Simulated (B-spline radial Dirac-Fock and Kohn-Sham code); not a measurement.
## X-ray lines that fill the 2s vacancy in Es

System: atomic einsteinium, configuration 1s2 2s2 2p6 3s2 3p6 3d10 4s2 4p6 4d10 4f14 5s2 5p6 5d10 5f11 6s2 6p6 7s2.

Input of the calculation (task.json; shells as n, l, electrons):

```json
{"items": [{
  "Z": 99,
  "q": 0,
  "cfg": [[1, 0, 2], [2, 0, 2], [2, 1, 6], [3, 0, 2], [3, 1, 6], [3, 2, 10], [4, 0, 2], [4, 1, 6], [4, 2, 10], [4, 3, 14], [5, 0, 2], [5, 1, 6], [5, 2, 10], [5, 3, 11], [6, 0, 2], [6, 1, 6], [7, 0, 2]],
  "A": 252,
  "rrms": 5.8505,
  "do": ["binding", "quiet", "decay"],
  "holes": ["K", "L1", "L2", "L3", "M1", "M2", "M3", "M4", "M5", "N1", "N2", "N3", "N4", "N5", "N6", "N7"]
}]}
```

Launch: `python xray_run.py task.json out`

These are calculated numbers from a radial B-spline solver; the model is a relativistic independent-particle model: LDA orbitals of the hole state, radiative multipoles to third order, Auger rates from the Coulomb interaction with a continuum orbital, Dirac-Fock energies.

| line | multipole | energy (eV) | width (meV) | share (%) | tabulated share (%) |
| --- | --- | --- | --- | --- | --- |
| L1-L3 | E1 | 6409.4 | 298 | 8.30 | 8.36 |
| Lβ4 (L1-M2) | E1 | 20225.5 | 1300 | 36.1 | 36.2 |
| Lβ3 (L1-M3) | E1 | 21522.9 | 917 | 25.5 | 25.4 |
| L1-M4 | E2 | 22173.1 | 70.2 | 1.95 | 1.96 |
| L1-M5 | E2 | 22421.5 | 104 | 2.89 | 2.90 |
| Lγ2 (L1-N2) | E1 | 25098.7 | 358 | 9.95 | 10.0 |
| Lγ3 (L1-N3) | E1 | 25452.2 | 303 | 8.43 | 8.42 |
| L1-N4 | E2 | 25759.0 | 12.5 | 0.348 | 0.357 |
| L1-N5 | E2 | 25822.1 | 20.2 | 0.563 | 0.576 |
| L1-O2 | E1 | 26434.7 | 94.3 | 2.62 | 2.62 |
| Lγ4 (L1-O3) | E1 | 26523.7 | 81.5 | 2.27 | 2.24 |
| L1-O4 | E2 | 26644.8 | 2.52 | 0.0701 | – |
| L1-O5 | E2 | 26658.1 | 4.11 | 0.114 | – |
| L1-P2 | E1 | 26756.7 | 16.0 | 0.446 | – |
| L1-P3 | E1 | 26771.0 | 12.1 | 0.337 | – |

The listed lines hold 100.0 % of the radiative rate. The radiative width is 3.59 eV in the length form and 3.63 eV in the velocity form; the two differ because the transition energies are not eigenvalue differences of the potential that gave the orbitals. Tabulated shares: Scofield radiative rates as tabulated in xraylib 4.2.
